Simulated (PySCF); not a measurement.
**Bond curve of CmO**

Set-up: PySCF, spin-free X2C with a Gaussian nucleus, basis sets Cm ANO-RCC-VDZP, O ANO-RCC-VDZP. Energies in eV from Cm (5f7 6d1 7s2) + O in their ground configurations at the same level. All curves are PBE0. state 1: nonet, about 7.2 electrons in the 5f shell (Mulliken); state 2: Ms = 3 determinant of mixed spin, about 7.2 electrons in the 5f shell (Mulliken), a second solution, started from another occupation; state 3: septet, about 7.6 electrons in the 5f shell (Mulliken), real f orbitals that mix terms, a second solution, started from another occupation.

| R (Å) | state 1 | state 2 | state 3 |
| --- | --- | --- | --- |
| 1.581 | -5.218 | -4.787 | -2.873 |
| 1.655 | -6.224 | -5.804 | -3.717 |
| 1.729 | -6.792 | -6.373 | -4.172 |
| 1.784 | -6.996 | -6.575 | -4.326 |
| 1.839 | -7.054 | -6.629 | -4.361 |
| 1.894 | -6.994 | -6.564 | -4.306 |
| 1.968 | -6.777 | -6.340 | -4.131 |
| 2.060 | -6.346 | -5.903 | -3.802 |
| 2.170 | -5.691 | -5.249 | -3.330 |
| 2.317 | -4.718 | -4.316 | -2.717 |

Question: Put a parabola through the three lowest points of the state 1 curve and estimate Re, k and ωe (reduced mass 15.02 u; 1 eV/Å² = 0.16022 mdyn/Å; ωe = 1302.8·√(k/μ) cm⁻¹).

Answer: Through R = 1.784, 1.839, 1.894 Å the second-order coefficient is 19.5 eV/Å², so Re ≈ 1.839 Å, k ≈ 6.25 mdyn/Å and ωe ≈ 840 cm⁻¹. A polynomial fit of higher order to the unrounded PBE0 energies gives Re = 1.836 Å, k = 6.20 mdyn/Å, ωe = 837 cm⁻¹; anharmonicity and rounding make the difference.

The higher-order fit for each curve: state 1: Re = 1.836 Å, ωe = 837 cm⁻¹, De = 7.05 eV; state 2: Re = 1.834 Å, ωe = 844 cm⁻¹, minimum 6.63 eV below the ground-state fragments; state 3: Re = 1.831 Å, ωe = 747 cm⁻¹, minimum 4.36 eV below the ground-state fragments.

⟨S²⟩ of the unrestricted solution departs from its pure value on part of the curve, where spin states mix. Spin–orbit coupling is left out, which matters for elements this heavy, above all for dissociation energies. The state is the lowest single determinant that the PBE0 search found; with open d or f shells the true ground state can be another one.
